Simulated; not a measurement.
Born–Oppenheimer molecular dynamics of BClFH4N (8 atoms, charge 0, multiplicity 1). It starts at the highest image of a converged band. Of that band: Neighbouring images differ by up to 1.3 eV, so the band resolves the path poorly. A vibrational analysis at the climbing image gives one clearly imaginary mode, 1259i cm⁻¹: a first-order saddle point.

The calculation used an electronic-structure code, RKS PBE/cc-pVDZ.

```yaml
ensemble: NVE (velocity Verlet)
time_step: 0.5 fs
steps_asked: 200
starting_velocities_drawn_for: 100 K
seed: 6032
```

Frames 5 fs apart, positions in Å, forces in eV/Å.

Velocities at 40 fs (Å/ps):

```
B 2.87 -1.68 8.68
N -0.30 -13.20 2.61
H -12.10 13.55 -28.33
H -2.40 13.03 -28.38
F -1.75 0.67 -0.10
Cl 0.83 0.52 1.16
H -3.32 68.99 -37.84
H -5.19 75.00 -73.55
```

```xyz
8
Properties=species:S:1:pos:R:3:forces:R:3 time_fs=40 energy_less_start_eV=-1.123 T=1547
B -0.062 -0.402 0.507 0.38 2.81 0.00
N -0.072 0.050 1.845 0.17 -0.51 0.05
H -0.890 0.269 2.400 -0.44 -0.34 0.00
H 0.759 0.481 2.250 0.20 -0.14 -0.15
F 1.041 -0.054 -0.223 0.35 -1.03 0.14
Cl -1.518 -0.573 -0.467 -0.65 -0.79 -0.06
H -0.427 3.325 -1.616 0.00 -0.03 -0.01
H -0.406 3.747 -0.974 0.00 0.02 0.01
8
Properties=species:S:1:pos:R:3:forces:R:3 time_fs=45 energy_less_start_eV=-1.090 T=1505
B -0.046 -0.383 0.541 -0.34 1.65 -2.31
N -0.073 -0.019 1.862 0.00 0.33 1.36
H -0.969 0.299 2.263 0.53 -0.30 0.09
H 0.758 0.535 2.116 -0.39 -0.17 0.39
F 1.035 -0.057 -0.222 0.53 -0.83 0.28
Cl -1.515 -0.573 -0.461 -0.32 -0.68 0.19
H -0.446 3.623 -1.866 0.02 0.65 0.72
H -0.430 4.169 -1.280 -0.02 -0.66 -0.72
8
Properties=species:S:1:pos:R:3:forces:R:3 time_fs=50 energy_less_start_eV=-1.144 T=1576
B -0.038 -0.326 0.530 -1.04 0.57 -1.48
N -0.073 -0.085 1.897 0.35 0.01 0.06
H -0.983 0.272 2.166 -0.24 0.07 0.62
H 0.698 0.562 2.077 0.05 0.12 0.77
F 1.035 -0.070 -0.218 1.11 -0.33 -0.15
Cl -1.515 -0.577 -0.454 -0.23 -0.44 0.17
H -0.463 3.961 -2.075 -0.01 -0.86 -0.65
H -0.455 4.549 -1.626 0.01 0.86 0.65
8
Properties=species:S:1:pos:R:3:forces:R:3 time_fs=55 energy_less_start_eV=-1.237 T=1694
B -0.051 -0.256 0.489 -0.77 -0.01 1.13
N -0.068 -0.147 1.934 -0.26 1.20 -1.06
H -1.000 0.233 2.193 0.31 -0.45 0.28
H 0.623 0.586 2.198 -0.10 -0.58 0.21
F 1.050 -0.088 -0.216 1.24 0.05 -0.48
Cl -1.517 -0.585 -0.446 -0.42 -0.21 -0.09
H -0.482 4.266 -2.310 0.00 0.41 0.22
H -0.479 4.960 -1.946 0.00 -0.42 -0.22
8
Properties=species:S:1:pos:R:3:forces:R:3 time_fs=60 energy_less_start_eV=-1.226 T=1681
B -0.078 -0.186 0.470 0.83 -0.57 1.90
N -0.067 -0.192 1.954 -0.52 1.03 -1.77
H -0.988 0.103 2.298 -0.33 -0.44 0.12
H 0.555 0.506 2.378 0.59 -0.26 -0.11
F 1.079 -0.105 -0.219 -0.01 0.25 0.10
Cl -1.521 -0.594 -0.438 -0.55 0.00 -0.23
H -0.499 4.594 -2.523 0.00 0.66 0.21
H -0.504 5.348 -2.287 0.00 -0.66 -0.21
8
Properties=species:S:1:pos:R:3:forces:R:3 time_fs=65 energy_less_start_eV=-1.230 T=1687
B -0.089 -0.129 0.490 1.55 -1.37 0.83
N -0.076 -0.217 1.946 -0.70 1.25 -0.56
H -1.003 -0.131 2.414 0.49 -0.23 -0.47
H 0.587 0.339 2.522 0.02 -0.47 -0.61
F 1.107 -0.119 -0.221 -1.17 0.54 0.82
Cl -1.529 -0.603 -0.432 -0.20 0.28 -0.01
H -0.518 4.963 -2.731 0.02 -1.15 -0.15
H -0.529 5.695 -2.633 -0.02 1.15 0.15
8
Properties=species:S:1:pos:R:3:forces:R:3 time_fs=70 energy_less_start_eV=-1.253 T=1715
B -0.068 -0.103 0.527 0.82 -2.04 -1.09
N -0.095 -0.222 1.926 0.02 0.61 0.06
H -0.950 -0.420 2.446 -0.13 0.12 -0.23
H 0.654 0.085 2.548 0.23 -0.06 -0.17
F 1.122 -0.126 -0.212 -1.31 0.79 1.08
Cl -1.539 -0.610 -0.425 0.37 0.58 0.34
H -0.536 5.289 -2.944 -0.02 0.84 -0.03
H -0.554 6.085 -2.975 0.02 -0.84 0.03
8
Properties=species:S:1:pos:R:3:forces:R:3 time_fs=75 energy_less_start_eV=-1.242 T=1700
B -0.030 -0.120 0.542 -0.65 -2.02 -1.93
N -0.113 -0.217 1.912 0.76 0.04 1.75
H -0.894 -0.672 2.403 0.08 0.45 -0.40
H 0.740 -0.197 2.503 -0.46 0.09 -0.44
F 1.121 -0.123 -0.191 -0.42 0.78 0.60
Cl -1.545 -0.613 -0.417 0.70 0.66 0.42
H -0.554 5.666 -3.152 -0.01 0.26 -0.06
H -0.578 6.424 -3.321 0.01 -0.26 0.06
8
Properties=species:S:1:pos:R:3:forces:R:3 time_fs=80 energy_less_start_eV=-1.235 T=1693
B -0.006 -0.182 0.519 -2.16 -1.37 -0.10
N -0.120 -0.210 1.921 0.66 -0.37 0.20
H -0.843 -0.838 2.281 -0.31 0.34 0.00
H 0.760 -0.453 2.385 0.14 0.33 0.21
F 1.116 -0.111 -0.164 0.97 0.59 -0.47
Cl -1.548 -0.612 -0.406 0.70 0.49 0.17
H -0.574 6.059 -3.373 0.03 -0.88 0.36
H -0.601 6.747 -3.654 -0.03 0.88 -0.36
8
Properties=species:S:1:pos:R:3:forces:R:3 time_fs=85 energy_less_start_eV=-1.162 T=1598
B -0.026 -0.273 0.492 -1.01 0.03 1.09
N -0.115 -0.212 1.935 0.58 -1.42 -0.82
H -0.847 -0.908 2.160 -0.08 0.49 0.46
H 0.772 -0.626 2.294 -0.29 0.57 0.23
F 1.121 -0.091 -0.140 0.62 0.21 -0.65
Cl -1.545 -0.607 -0.394 0.18 0.12 -0.32
H -0.592 6.421 -3.576 -0.04 0.89 -0.56
H -0.625 7.100 -4.005 0.04 -0.89 0.56
8
Properties=species:S:1:pos:R:3:forces:R:3 time_fs=90 energy_less_start_eV=-1.082 T=1495
B -0.065 -0.362 0.487 1.78 1.55 1.03
N -0.101 -0.235 1.934 -0.42 -1.32 -1.47
H -0.882 -0.875 2.149 -0.09 0.27 0.85
H 0.755 -0.682 2.272 0.33 0.20 0.56
F 1.132 -0.069 -0.125 -0.93 -0.47 -0.09
Cl -1.542 -0.602 -0.384 -0.69 -0.23 -0.88
H -0.613 6.838 -3.811 0.01 -0.18 0.16
H -0.647 7.399 -4.325 -0.01 0.18 -0.16
8
Properties=species:S:1:pos:R:3:forces:R:3 time_fs=95 energy_less_start_eV=-1.200 T=1647
B -0.069 -0.420 0.504 2.15 1.83 0.19
N -0.092 -0.283 1.914 -0.14 -1.66 0.45
H -0.920 -0.768 2.314 0.43 0.43 0.11
H 0.767 -0.664 2.358 -0.36 0.55 0.00
F 1.133 -0.053 -0.111 -1.30 -0.84 0.15
Cl -1.543 -0.599 -0.380 -0.78 -0.31 -0.90
H -0.634 7.245 -4.048 0.03 -0.33 0.42
H -0.669 7.708 -4.642 -0.03 0.33 -0.42
```

Of the whole run (100 fs, mean temperature of the second half 1661 K): The conserved energy stayed within 0.11 meV per atom of its start (net change 0.0036 meV per atom), so the integration is sound. The kinetic energy rose, since the run started high on the potential surface and went downhill. It ends in pieces (BClFH2N + H2), so much of that is their flight and rotation, not heat. A run of 0.1 ps of so small a system gives no equilibrium averages. The orbitals stay closed-shell, which can raise the energy where a bond breaks towards radicals; this wasn't checked here.

Time of the run: 6.7 min on 1 thread of Arm Neoverse V1 (shared host), peak memory 0.12 GiB.
